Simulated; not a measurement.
Ideal-gas functions of FGe₂H₅O (`[OH][GeH]([F])[GeH3]`) at 600 K and 1 bar, from a frequency run at PBE0-D4/def2-TZVP.

Molar mass 185.26 g/mol, point group C1 (symmetry number 1), electronic degeneracy 1, moments of inertia 97.437, 348.275, 400.713 u Å². Harmonic wavenumbers (cm⁻¹, unscaled): 60, 110, 147, 200, 265, 280, 464, 470, 667, 697, 727, 742, 793, 877, 879, 925, 2123, 2164, 2174, 2184, 3886.

Use S(trans) = R[1.5 ln M + 2.5 ln T − 1.1517]; rotational temperatures θ = 24.2544 K / I; S(rot) = R[ln(√π/σ · √(T³/θAθBθC)) + 1.5]; for each mode x = 1.438777 ν̃/T, S = R[x/(eˣ − 1) − ln(1 − e⁻ˣ)] and H = RT x/(eˣ − 1); 1 cm⁻¹ = 0.0119627 kJ/mol; R = 8.31446 J/(mol·K).

Problem. By hand: the entropy, in J/(mol·K).

Solution. Translation 188.5. Rotation: θ = 0.2489, 0.0696, 0.0605 K, giving 125.5. Vibration, mode by mode: 24.44, 19.42, 17.03, 14.50, 12.22, 11.78, 7.84, 7.75, 5.24, 4.95, 4.67, 4.54, 4.12, 3.51, 3.50, 3.21, 0.31, 0.29, 0.28, 0.28, 0.01, in all 149.9. Electronic 0.0. Sum 463.9 J/(mol·K).

Problem. By hand: H − E and G − E in kJ/mol, counted from the electronic energy.

Solution. Zero-point energy ½ × 20834 × 0.0119627 = 124.6; thermal vibration 43.6; translation, rotation and pV give 4 RT = 20.0. H − E = 188.2 kJ/mol, and G − E = 188.2 − 600 × 463.9/1000 = -90.1 kJ/mol.

Vibration gives 32 % of the entropy, 60.9 J/(mol·K) of it from the modes under 150 cm⁻¹: soft modes count most, and the harmonic formula is weakest for them. The sum counts one conformer and one mirror image; others add a mixing term.

Wall times of runs on this molecule (9 atoms): PBE0-D4/def2-TZVP relaxation, 12 s; PBE0-D4/def2-TZVP vibrational analysis, 55 s. They ran on 4 threads (processor not recorded). The program was a development build.
